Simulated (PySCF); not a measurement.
C₇H₉FS.
Atom-mapped SMILES: `[F:1]/[CH:2]=[CH:3]\[C@H:4]1[CH2:5][CH2:6][CH2:7][C:8]1=[S:9]` (hydrogens: H10 on C2; H11 on C3; H12 on C4; H13, H14 on C5; H15, H16 on C6; H17, H18 on C7)

Method: PBE0-D3(BJ)/def2-SVP geometry optimisation, gas phase (PySCF); density fitting, grid level 1; the optimiser is geomeTRIC in internal coordinates, started from a GFN2-xTB structure.

Step 0: E = -20931.4609 eV
```
atom  x, y, z in Å  |  force x, y, z in eV/Å
F1      2.7248   -0.4734   -1.3627   -0.031   0.039   0.308
C2      2.7463   -0.4226   -0.0180    0.106  -0.049  -0.816
C3      1.7333    0.0088    0.7079   -0.475   0.253  -0.215
C4      0.4152    0.4932    0.1860    0.345  -0.639  -0.226
C5     -0.1454   -0.2418   -1.0403   -0.377   0.421   0.150
C6     -1.6465    0.0356   -0.9679    0.304  -0.224   0.329
C7     -1.9526   -0.0282    0.5292    0.046   0.216  -0.609
C8     -0.6935    0.4091    1.2020   -0.036   0.183   0.497
S9     -0.5455    0.7391    2.7791    0.002   0.039   0.250
H10     3.6892   -0.7688    0.3777    0.417  -0.170   0.232
H11     1.8498    0.0289    1.7811    0.145   0.023   0.519
H12     0.5241    1.5612   -0.0590   -0.095   0.294  -0.047
H13     0.3016    0.1008   -1.9705    0.209   0.009  -0.303
H14     0.0475   -1.3112   -0.9389    0.104  -0.342   0.007
H15    -1.8585    1.0363   -1.3483   -0.107   0.314  -0.161
H16    -2.2297   -0.6814   -1.5422   -0.247  -0.170  -0.271
H17    -2.8060    0.5773    0.8349   -0.264   0.115   0.202
H18    -2.1628   -1.0567    0.8381   -0.046  -0.313   0.154
```

Q: Estimate the geometry and energy of step 1. (The exact step hangs on the optimiser's Hessian estimate; all steps are aligned on step 0, rigid shifts and turns removed.)

A: E = -20931.5184 eV, largest force 0.107 eV/Å
```
atom  x, y, z in Å  |  force x, y, z in eV/Å
F1      2.7335   -0.5360   -1.3586    0.009   0.016  -0.062
C2      2.7805   -0.4017   -0.0316    0.007  -0.068   0.078
C3      1.7597    0.0396    0.6953    0.025  -0.005   0.080
C4      0.4153    0.4495    0.1915   -0.053   0.075   0.029
C5     -0.1609   -0.2700   -1.0354    0.088  -0.027  -0.051
C6     -1.6481    0.0598   -0.9760   -0.071   0.006  -0.081
C7     -1.9692   -0.0090    0.5139   -0.047  -0.011   0.087
C8     -0.6996    0.3773    1.2280    0.032  -0.017  -0.074
S9     -0.5540    0.6612    2.8161    0.022   0.001   0.031
H10     3.7444   -0.7103    0.3862   -0.032   0.043  -0.030
H11     1.9149    0.1190    1.7775    0.000   0.017  -0.054
H12     0.4561    1.5367   -0.0522   -0.008  -0.065   0.010
H13     0.3255    0.0380   -1.9710   -0.014  -0.018   0.025
H14     0.0026   -1.3563   -0.9265   -0.020   0.030   0.000
H15    -1.8264    1.0816   -1.3544    0.026  -0.034   0.015
H16    -2.2653   -0.6216   -1.5809    0.018   0.031   0.018
H17    -2.8238    0.5976    0.8485    0.008  -0.016  -0.004
H18    -2.1939   -1.0494    0.8181    0.010   0.042  -0.017
```

The energy changes by -0.0575 eV. The first-order estimate −F·Δx gives -0.1149 eV and the mean of the old and new forces, exact on a quadratic surface, -0.0554 eV. The step makes an angle of 78° with the force vector and moves no atom by more than 0.111 Å.

The cost below is that of the whole optimisation. Cost: about 6 min of CPU time on one thread; the machine was shared, so the figure is rough.
